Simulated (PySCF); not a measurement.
H6Al2O6, singlet, geometry from GFN2-xTB (such geometries of metal compounds can be far from the true shape); B3LYP/STO-3G (PySCF).

PySCF was given this input:
```python
from pyscf import gto, scf, dft

mol = gto.M(
    atom='''
Al    1.356874    0.100698    0.035314
Al   -1.356874   -0.100698   -0.035314
O    -0.090488    1.207432    0.033862
H    -0.161609    2.156435    0.060476
O     2.014878    0.107508    1.550861
H     2.792640    0.150946    2.080345
O     2.305480    0.209761   -1.318683
H     2.279730    0.234294   -2.262263
O     0.090488   -1.207432   -0.033862
H     0.161609   -2.156435   -0.060476
O    -2.305480   -0.209761    1.318683
H    -2.279730   -0.234294    2.262263
O    -2.014878   -0.107508   -1.550861
H    -2.792640   -0.150946   -2.080345
''',
    basis='sto-3g',
    charge=0,
    spin=0,
    verbose=4,
)

mf = dft.RKS(mol)
mf.xc = 'b3lyp'
mf.diis = False
mf.max_cycle = 100
mf.kernel()
mf.analyze()
```

The log (banner, timings and long lists left out):

```
PySCF version 2.14.0

[INPUT] verbose = 4
[INPUT] num. atoms = 14
[INPUT] num. electrons = 80
[INPUT] charge = 0
[INPUT] spin (= nelec alpha-beta = 2S) = 0
[INPUT] symmetry False subgroup None
[INPUT] Mole.unit = angstrom
[INPUT] Symbol           X                Y                Z      unit          X                Y                Z       unit  Magmom
[...]
nuclear repulsion = 594.681647297944
number of shells = 34
number of NR pGTOs = 162
number of NR cGTOs = 54
basis = sto-3g
ecp = {}

******** <class 'pyscf.dft.rks.RKS'> ********
method = RKS
initial guess = minao
damping factor = 0
level_shift factor = 0
DIIS disabled
SCF conv_tol = 1e-09
SCF conv_tol_grad = None
SCF max_cycles = 100
direct_scf = True
direct_scf_tol = 1e-13
XC library pyscf.dft.libxc version 7.1.2
    S. Lehtola, C. Steigemann, M. J. T. Oliveira, and M. A. L. Marques,  SoftwareX 7, 1–5 (2018)
XC functionals = b3lyp
    P. J. Stephens, F. J. Devlin, C. F. Chabalowski, and M. J. Frisch,  J. Phys. Chem. 98, 11623 (1994)
radial grids:
    Treutler-Ahlrichs [JCP 102, 346 (1995); DOI:10.1063/1.469408] (M4) radial grids

becke partition: Becke, JCP 88, 2547 (1988); DOI:10.1063/1.454033
pruning grids: <function nwchem_prune>
grids dens level: 3
symmetrized grids: False
atomic radii adjust function: <function treutler_atomic_radii_adjust>
small_rho_cutoff = 0
Set gradient conv threshold to 3.16228e-05
Initial guess from minao.
tot grids = 181704
init E= -928.870443535064
[...]
cycle= 1 E= -927.294249862526  delta_E= 1.58  |g|=  1.3  |ddm|= 4.69
[...]
cycle= 2 E= -927.510423732672  delta_E= -0.216  |g|= 1.07  |ddm|= 3.23
[...]
cycle= 3 E= -927.674142343071  delta_E= -0.164  |g|= 0.769  |ddm|= 2.54
[...]
cycle= 4 E= -927.714064106373  delta_E= -0.0399  |g|= 0.696  |ddm|= 2.05
[...]
cycle= 5 E= -927.770217858398  delta_E= -0.0562  |g|= 0.534  |ddm|= 1.77
[...]
cycle= 6 E= -927.77050682727  delta_E= -0.000289  |g|= 0.549  |ddm|= 1.58
[...]
cycle= 7 E= -927.791041305473  delta_E= -0.0205  |g|= 0.469  |ddm|=  1.5
[...]
cycle= 8 E= -927.775742991198  delta_E= 0.0153  |g|= 0.532  |ddm|= 1.49
[...]
cycle= 9 E= -927.780960606565  delta_E= -0.00522  |g|= 0.505  |ddm|= 1.53
[...]
cycle= 10 E= -927.754715101064  delta_E= 0.0262  |g|= 0.591  |ddm|= 1.62
[...]
cycle= 11 E= -927.750343557368  delta_E= 0.00437  |g|= 0.597  |ddm|= 1.73
[...]
cycle= 12 E= -927.707423600593  delta_E= 0.0429  |g|= 0.707  |ddm|= 1.91
[...]
cycle= 13 E= -927.693823949969  delta_E= 0.0136  |g|= 0.734  |ddm|= 2.09
[...]
cycle= 14 E= -927.612133393268  delta_E= 0.0817  |g|= 0.899  |ddm|= 2.37
[...]
cycle= 15 E= -927.586379604254  delta_E= 0.0258  |g|= 0.94  |ddm|= 2.64
[...]
cycle= 16 E= -927.379962888806  delta_E= 0.206  |g|= 1.26  |ddm|= 3.17
[...]
cycle= 17 E= -927.330338708154  delta_E= 0.0496  |g|=  1.3  |ddm|= 3.62
[...]
cycle= 18 E= -926.38807564148  delta_E= 0.942  |g|= 2.25  |ddm|= 5.01
[...]
cycle= 19 E= -918.41305993357  delta_E= 7.98  |g|= 4.02  |ddm|= 9.56
[...]
cycle= 20 E= -893.00314875589  delta_E= 25.4  |g|=  6.1  |ddm|= 15.2
[...]
cycle= 21 E= -891.864713494832  delta_E= 1.14  |g|= 5.11  |ddm|= 18.7
[...]
cycle= 22 E= -893.130605458898  delta_E= -1.27  |g|= 4.23  |ddm|= 19.1
[...]
cycle= 23 E= -889.444842203008  delta_E= 3.69  |g|= 4.84  |ddm|= 19.3
[...]
cycle= 24 E= -892.482221128332  delta_E= -3.04  |g|= 4.07  |ddm|= 19.2
[...]
cycle= 25 E= -889.376979823746  delta_E= 3.11  |g|= 4.84  |ddm|= 19.2
[...]
cycle= 26 E= -892.471700486978  delta_E= -3.09  |g|= 4.06  |ddm|= 19.2
[...]
cycle= 27 E= -889.375133785402  delta_E=  3.1  |g|= 4.84  |ddm|= 19.2
[...]
cycle= 28 E= -892.471482411045  delta_E= -3.1  |g|= 4.06  |ddm|= 19.2
[...]
cycle= 29 E= -889.375068296877  delta_E=  3.1  |g|= 4.84  |ddm|= 19.2
[...]
cycle= 30 E= -892.471476206023  delta_E= -3.1  |g|= 4.06  |ddm|= 19.2
[...]
cycle= 31 E= -889.37506572453  delta_E=  3.1  |g|= 4.84  |ddm|= 19.2
[...]
cycle= 32 E= -892.47147601397  delta_E= -3.1  |g|= 4.06  |ddm|= 19.2
[...]
[...]
cycle= 63 E= -889.375065616909  delta_E=  3.1  |g|= 4.84  |ddm|= 19.2
[...]
cycle= 64 E= -892.471476007955  delta_E= -3.1  |g|= 4.06  |ddm|= 19.2
[...]
cycle= 65 E= -889.375065616909  delta_E=  3.1  |g|= 4.84  |ddm|= 19.2
[...]
cycle= 66 E= -892.471476007954  delta_E= -3.1  |g|= 4.06  |ddm|= 19.2
[...]
cycle= 67 E= -889.375065616909  delta_E=  3.1  |g|= 4.84  |ddm|= 19.2
[...]
cycle= 68 E= -892.471476007954  delta_E= -3.1  |g|= 4.06  |ddm|= 19.2
[...]
cycle= 69 E= -889.375065616908  delta_E=  3.1  |g|= 4.84  |ddm|= 19.2
[...]
cycle= 70 E= -892.471476007952  delta_E= -3.1  |g|= 4.06  |ddm|= 19.2
[...]
cycle= 71 E= -889.375065616909  delta_E=  3.1  |g|= 4.84  |ddm|= 19.2
[...]
cycle= 72 E= -892.471476007953  delta_E= -3.1  |g|= 4.06  |ddm|= 19.2
[...]
cycle= 73 E= -889.375065616909  delta_E=  3.1  |g|= 4.84  |ddm|= 19.2
[...]
cycle= 74 E= -892.471476007954  delta_E= -3.1  |g|= 4.06  |ddm|= 19.2
[...]
cycle= 75 E= -889.375065616908  delta_E=  3.1  |g|= 4.84  |ddm|= 19.2
[...]
cycle= 76 E= -892.471476007953  delta_E= -3.1  |g|= 4.06  |ddm|= 19.2
[...]
cycle= 77 E= -889.375065616909  delta_E=  3.1  |g|= 4.84  |ddm|= 19.2
[...]
cycle= 78 E= -892.471476007953  delta_E= -3.1  |g|= 4.06  |ddm|= 19.2
[...]
cycle= 79 E= -889.375065616909  delta_E=  3.1  |g|= 4.84  |ddm|= 19.2
[...]
cycle= 80 E= -892.471476007954  delta_E= -3.1  |g|= 4.06  |ddm|= 19.2
[...]
cycle= 81 E= -889.375065616909  delta_E=  3.1  |g|= 4.84  |ddm|= 19.2
[...]
cycle= 82 E= -892.471476007954  delta_E= -3.1  |g|= 4.06  |ddm|= 19.2
[...]
cycle= 83 E= -889.375065616909  delta_E=  3.1  |g|= 4.84  |ddm|= 19.2
[...]
cycle= 84 E= -892.471476007952  delta_E= -3.1  |g|= 4.06  |ddm|= 19.2
[...]
cycle= 85 E= -889.375065616909  delta_E=  3.1  |g|= 4.84  |ddm|= 19.2
[...]
cycle= 86 E= -892.471476007954  delta_E= -3.1  |g|= 4.06  |ddm|= 19.2
[...]
cycle= 87 E= -889.375065616909  delta_E=  3.1  |g|= 4.84  |ddm|= 19.2
[...]
cycle= 88 E= -892.471476007953  delta_E= -3.1  |g|= 4.06  |ddm|= 19.2
[...]
cycle= 89 E= -889.375065616909  delta_E=  3.1  |g|= 4.84  |ddm|= 19.2
[...]
cycle= 90 E= -892.471476007954  delta_E= -3.1  |g|= 4.06  |ddm|= 19.2
[...]
cycle= 91 E= -889.375065616909  delta_E=  3.1  |g|= 4.84  |ddm|= 19.2
[...]
cycle= 92 E= -892.471476007954  delta_E= -3.1  |g|= 4.06  |ddm|= 19.2
[...]
cycle= 93 E= -889.375065616909  delta_E=  3.1  |g|= 4.84  |ddm|= 19.2
[...]
cycle= 94 E= -892.471476007953  delta_E= -3.1  |g|= 4.06  |ddm|= 19.2
[...]
cycle= 95 E= -889.375065616908  delta_E=  3.1  |g|= 4.84  |ddm|= 19.2
[...]
cycle= 96 E= -892.471476007954  delta_E= -3.1  |g|= 4.06  |ddm|= 19.2
[...]
cycle= 97 E= -889.375065616908  delta_E=  3.1  |g|= 4.84  |ddm|= 19.2
[...]
cycle= 98 E= -892.471476007954  delta_E= -3.1  |g|= 4.06  |ddm|= 19.2
[...]
cycle= 99 E= -889.375065616909  delta_E=  3.1  |g|= 4.84  |ddm|= 19.2
[...]
cycle= 100 E= -892.471476007952  delta_E= -3.1  |g|= 4.06  |ddm|= 19.2
SCF not converged.
SCF energy = -892.471476007952
**** SCF Summaries ****
Total Energy =                        -892.471476007952219
Nuclear Repulsion Energy =             594.681647297943641
One-electron Energy =                -2511.495759802528937
Two-electron Energy =                 1024.342636496633077
Two-electron Coulomb Energy =         1115.926655170218055
DFT Exchange-Correlation Energy =      -91.584018673585064
HOMO-LUMO gap [eV] =                     1.799122742230555
**** MO energy ****
[...]
 ** Mulliken pop on meta-lowdin orthogonal AOs  **
 ** Mulliken pop  **
 ** Mulliken atomic charges  **
charge of    0Al =     -4.77169
charge of    1Al =     -4.77169
charge of    2O =     -1.99937
charge of    3H =     -0.99998
charge of    4O =      2.98049
charge of    5H =     -0.04491
charge of    6O =      4.45218
charge of    7H =      0.38327
charge of    8O =     -1.99937
charge of    9H =     -0.99998
charge of   10O =      4.45218
charge of   11H =      0.38327
charge of   12O =      2.98049
charge of   13H =     -0.04491
Dipole moment(X, Y, Z, Debye): -0.00000, -0.00000, -0.00000
```

The run did not converge; its last values are not results.
